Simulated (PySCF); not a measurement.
GaH3, SMILES [GaH3]. Heavy atoms are numbered as in [GaH3:1]. Hydrogens are named by the atom that carries them.

The structure is a stationary point at r2SCAN-D4/def2-TZVPD. The isomer is the one that the SMILES or the coordinates give; other isomers of the formula were not compared.

All values below come from PBE0/def2-TZVPD run with PySCF.

Atomic charges (e), one atom of each kind:

```csv
atom,IAO,meta-Löwdin
Ga1 (GaH3),0.43,0.22
H on Ga1,-0.14,-0.07
```
